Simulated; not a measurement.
Ionisation ladder of nitrogen, from N to N6+. Each ion is in the ground configuration listed by NIST, and IE = E(next ion) - E(this ion), with E = 0 for the bare nucleus. All-electron calculation, scalar-relativistic Kohn-Sham, r2SCAN, spin-polarised, spherical densities, finite nucleus; open shells are filled with parallel spins first; meta-GGA in the generalised Kohn-Sham scheme; Fermi nuclear charge, rms radius 2.5582 fm. Program: a radial shooting solver on a logarithmic mesh with Libxc functionals.

| species | configuration | E (hartree) | IE, Delta-SCF (eV) | IE, NIST (eV) | kind | error (eV) |
|---|---|---|---|---|---|---|
| N | [He] 2s2 2p3 | -54.61627 | 15.470 | 14.534 | exp. | +0.936 |
| N+ | [He] 2s2 2p2 | -54.04777 | 30.381 | 29.601 | semi-emp. | +0.780 |
| N2+ | [He] 2s2 2p1 | -52.93129 | 47.311 | 47.445 | semi-emp. | -0.135 |
| N3+ | [He] 2s2 | -51.19265 | 75.868 | 77.474 | exp. | -1.605 |
| N4+ | [He] 2s1 | -48.40454 | 97.747 | 97.890 | exp. | -0.143 |
| N5+ | [He] | -44.81241 | 552.28 | 552.07 | theory | +0.2 |
| N6+ | 1s1 | -24.51640 | 667.13 | 667.05 | theory | +0.1 |

Reference values: NIST Atomic Spectra Database (exp. = measured, semi-emp. = semi-empirical, theory = theoretical value adopted there). The ionisation energy per charge of the ion left behind rises most, in proportion, at N5+ ([He]), from 19.549 to 92.047 eV. Against the entries that are not theoretical the mean signed error is +1.3 % and the largest +6.4 %. Open shells are spherical and high-spin; term and fine-structure splittings are not resolved.

Cost: 7 timed runs behind this took 0.03 to 0.11 s of wall time each (median 0.08 s), on one thread (processor not recorded).
